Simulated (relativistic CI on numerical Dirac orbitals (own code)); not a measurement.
Radial Dirac CI calculation of At IX.

Command:

```sh
python run_levels.py task.json out
```

Input:

```
atom At  Z=85  charge=8  electrons=77
nucleus A=210  rms_radius_fm=5.5391
hamiltonian dirac-coulomb  breit=on  qed=on  c_scale=1
orbitals kli  potential=per-configuration
slater_scale 0.6
correlation none
mixing on
grid step=0.0125 r_max=15.68
scf mixing=0.4 start=green max_iterations=150 tolerance=2e-08 node_fill=0.05
configurations
  [Xe] 4f14 5d9
end
```

Output:

```
SCF 1: [Xe] 4f14 5d9
 iter      energy (Ha)   residual   last orbital (Ha)
    1    -22745.698284   5.29e+00    -12.51520
    2    -22875.585724   1.96e+00     -7.84030
    3    -22893.070711   3.38e-01     -5.67966
    4    -22893.758632   2.53e-01     -5.78421
    5    -22893.976249   5.92e-03     -5.53534
    6    -22893.974945   8.59e-03     -5.53929
    7    -22893.977144   2.08e-03     -5.54105
    8    -22893.976891   4.07e-04     -5.53855
    9    -22893.976924   1.82e-04     -5.53865
   10    -22893.976948   4.08e-06     -5.53877
   11    -22893.976947   5.11e-07     -5.53877
   12    -22893.976947   3.40e-09     -5.53877
orbital energies (Ha): 4d5/2 -21.9319  4f5/2 -11.6676  4f7/2 -11.4291  5s -11.0886  5p1/2 -9.3452  5p3/2 -8.2341  5d3/2 -5.6971  5d5/2 -5.5388
configuration averages (Ha): Dirac-Coulomb, Breit, QED
  5d9                         -22893.976947   28.146364   19.509120
levels: no., configuration, term, J, E (cm-1), weight
   1 5d9                    2D   5/2              0.0  1.00
   2 5d9                    2D   3/2          32849.3  1.00
lowest total energy -22846.381332 Ha
end: converged
```

Against the reference input this run has: end of the grid at 15.68 bohr, Slater scale 0.6. The reference run ends at -22846.381745 Ha with Breit and QED terms.
